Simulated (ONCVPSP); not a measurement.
## Th (Z = 90): one change to an ONCV potential, before and after

ONCVPSP 4.0.1 input, shortened (lines: element, Z, core and valence counts, functional; n l f; lmax; l rc ep ncon nbas qcut; lloc lpopt rc5 dvloc0; l nproj debl; icmod fcfact rcfact), PW91, fully relativistic:

```
  Th 90.00   13    4  -109134      upf
    1    0    2.00
    2    0    2.00
    2    1    6.00
    3    0    2.00
    3    1    6.00
    3    2   10.00
    4    0    2.00
    4    1    6.00
    4    2   10.00
    4    3   14.00
    5    0    2.00
    5    1    6.00
    5    2   10.00
    6    0    2.00
    6    1    6.00
    6    2    3.00
    7    0    1.00
    3
    0    2.90    0.00    3    6    3.90
    1    2.45    0.00    4    8    5.90
    2    4.00    0.00    4    9    3.10
    3    3.05    0.39    4    8    3.70
    4    5    2.15    0.00
    0    2    1.70
    1    2    0.60
    2    2    2.80
    3    2    1.90
    3    5.25    1.30
```

Open shells are filled in proportion to 2j + 1.

In the p channel the program set the typed energies aside and used -0.752, 0.250 Ha (j = l + 1/2; the other j can differ). In the f channel the program set the typed energies aside and used -0.091, 1.809 Ha (j = l + 1/2; the other j can differ).

All-electron outer shells of the reference configuration (PW91, scalar-relativistic, ld1.x):

```json
{"shell": "6s", "level (eV)": "-44.92", "outermost node (bohr)": "0.81", "outermost maximum (bohr)": "1.42"}
{"shell": "6p", "level (eV)": "-22.45", "outermost node (bohr)": "0.93", "outermost maximum (bohr)": "1.67"}
{"shell": "7s", "level (eV)": "-4.07", "outermost node (bohr)": "1.82", "outermost maximum (bohr)": "3.58"}
{"shell": "6d", "level (eV)": "-2.55", "outermost node (bohr)": "1.13", "outermost maximum (bohr)": "2.46"}
```

Change: s: qcut 3.6; p: qcut 5.5; d: qcut 2.9; f: qcut 3.4.

Cutoffs: the cutoffs (Ha) at which the residual kinetic energy of the hardest occupied pseudo-wave falls to 1 and 0.1 mHa per electron; they do not see the model core or the augmentation charge, which bear on the density cutoff. Errors are all-electron minus pseudo energies relative to the spin-unpolarised reference configuration.

Q: Predict the effect on cutoff, ghosts and configuration errors.

A: The potential gets neither clearly harder nor softer (11 Ha and 13 Ha → 10 Ha and 12 Ha); both files keep a bound ghost (d); of the 4 tests that both files solve, the error grows in 1 and shrinks in 2 by more than 15 % and 0.3 meV (median size 2.6 → 1.6 meV); the range in which the f7/2 phases agree widens (upper end 0.5 → 2.8); the range in which the f5/2 phases agree widens (upper end 0.4 → 2.7).

| quantity | base | changed |
| --- | --- | --- |
| cutoff, loose | 11 Ha | 10 Ha |
| cutoff, tight | 13 Ha | 12 Ha |
| loose cutoff by channel | s 4.1 Ha, p 11 Ha, d 3.6 Ha | s 2.9 Ha, p 10 Ha, d 3.5 Ha |
| bound ghosts | d3/2 | d5/2 |
| GHOST(+) flags under 300 eV | s at 46.9 eV, d5/2 at 205.2 eV | s at 45.0 eV, d3/2 at 58.7 eV |
| error for 6s2 6p6 6d2 7s2, meV [ΔE -1.43 eV] | -3.9 | -2.0 |
| error for 6s2 6p6 6d2 7s1, meV [ΔE 5.51 eV] | -0.6 | +1.3 |
| error for 6s2 6p6 6d2 7s0, meV [ΔE 17.73 eV] | -15 | -15 |
| error for 6s2 6p6 6d2 7s1.5, meV [ΔE 1.41 eV] | -1.3 | +0.6 |
| s: phases at 2.94 bohr within 0.05 rad from the reference energy up to (Ha; the scan ends near 5) | 1.4 | 1.3 |
| p3/2: phases at 2.49 bohr within 0.05 rad from the reference energy up to (Ha; the scan ends near 5) | 4.7 | 4.5 |
| p1/2: phases at 2.49 bohr within 0.05 rad from the reference energy up to (Ha; the scan ends near 5) | 4.8 | 4.6 |
| d5/2: phases at 4.06 bohr within 0.05 rad from the reference energy up to (Ha; the scan ends near 5) | 0.4 | 0.2 |
| d3/2: phases at 4.06 bohr within 0.05 rad from the reference energy up to (Ha; the scan ends near 5) | 0.2 | 0.2 |
| f7/2: phases at 3.10 bohr within 0.05 rad from the reference energy up to (Ha; the scan ends near 5) | 0.5 | 2.8 |
| f5/2: phases at 3.10 bohr within 0.05 rad from the reference energy up to (Ha; the scan ends near 5) | 0.4 | 2.7 |
| rms error of d²Exc/dni dnj with the model core, mHa | 2.81 | 2.82 |

Base: The cutoffs count occupied waves only; projector 2 of the f channel, the hardest unoccupied one, needs 38 Ha at the loose tolerance. Changed file: The cutoffs count occupied waves only; projector 2 of the f channel, the hardest unoccupied one, needs 38 Ha at the loose tolerance. A true bound ghost makes a file unfit for plane-wave use even where its test errors are small: the radial tests pick states by their node count and pass the ghost by.

Of two timed runs behind this, the shorter took 7.5 s of wall time and the longer 7.7 s, on one thread (processor not recorded).
